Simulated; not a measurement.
Reactions of CH$_{6}$FNSi, SMILES `N[SiH2]CF`.

Program: an electronic-structure code. Geometries: PBE0-D4/def2-TZVP. ΔE: electronic, gas phase. CBS: MP2 limit from def2 TZ/QZ plus the TZ coupled-cluster correction, frozen cores. This one scheme is used for every species, atoms too. Open shells (•) are unrestricted, without spin–orbit coupling. Spin–orbit coupling would lower the free atoms: a little for C, F, Si. Each species was taken in one conformer, which may not be the lowest.

Problem. Order these by ΔE at CCSD(T)/CBS, lowest first. (An estimate is asked.)
A. `N[SiH2]CF` → `[CH]F` + `N[SiH3]`
B. `N[SiH2]CF` → `[CH2]F`• + `N[SiH2]`•
C. `N[SiH2]CF` + H₂O → `N[SiH2]CO` + H–F
D. `N[SiH2]CF` + `NC[SiH3]` → `N[SiH2]C(N)[SiH3]` + `CF`
E. `N[SiH2]CF` + `[SiH3]S` → `N[SiH2]S[SiH3]` + `CF`
F. `N[SiH2]CF` → C• + F• + 6 H• + N• + Si•
G. `N[SiH2]CF` + `O[SiH3]` → `FC[SiH2]O[SiH3]` + NH₃
H. `N[SiH2]CF` → `NCF` + `[SiH2]`

Solution. E (-92.8 kJ/mol), G (-64.6 kJ/mol), D (-18.0 kJ/mol), C (-4.6 kJ/mol), H (+292.4 kJ/mol), B (+364.7 kJ/mol), A (+383.6 kJ/mol), F (+3446.7 kJ/mol).

Largest T1 diagnostic: 0.018, for `[CH]F`.

Wall-clock times of runs on species here: PBE0-D4/def2-TZVP vibrational analysis (15 runs), 0.8 s to 3.1 min each. They ran on 2 to 4 threads of various AMD EPYC and Arm Neoverse processors (where recorded). Some shared hosts; development build.
